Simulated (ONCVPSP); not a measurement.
**technetium (Tc): ONCV pseudisation with PBEsol, scalar-relativistic reference atom.**

```json
{
  "Element": "technetium (Tc)",
  "Generator": "ONCVPSP 4.0.1",
  "Type": "optimised norm-conserving Vanderbilt (ONCV)",
  "Functional": "PBEsol",
  "Relativity": "scalar-relativistic",
  "Frozen core": "[Ar] 3d10 4s2",
  "Valence charge": "13",
  "Reference configuration": "4p6 4d6 5s1",
  "Partial waves": "5s: rc 2.45 bohr, ncon 4, nbas 7, qcut 2.8 1/bohr, 1 projector; 4p: rc 1.35 bohr, ncon 3, nbas 7, qcut 7 1/bohr, 2 projectors, debl 1.9 Ha; 4d: rc 1.60 bohr, ncon 4, nbas 7, qcut 5 1/bohr, 2 projectors, debl 1.5 Ha",
  "Local potential": "polynomial inside 1.05 bohr (lpopt 1, dvloc0 4 Ha)",
  "Core correction": "none"
}
```

All-electron outer shells of the reference configuration (PBEsol, scalar-relativistic, ld1.x):

| shell | level (eV) | outermost node (bohr) | outermost maximum (bohr) |
| --- | --- | --- | --- |
| 4s | -70.28 | 0.50 | 0.95 |
| 4p | -42.41 | 0.51 | 1.03 |
| 4d | -4.49 | 0.50 | 1.29 |
| 5s | -4.20 | 1.29 | 2.83 |

**Question.** Is a potential produced?

**Answer.** No. ONCVPSP 4.0.1 stopped with "ERROR pspot: first pseudo wave function has node, program will stop": the optimised pseudo-wave of the first projector has a node, so the radial equation cannot be inverted for a potential. It happened in the s channel.

Timing: the ONCVPSP run behind this lasted 0.36 s of wall time on one thread (processor not recorded).
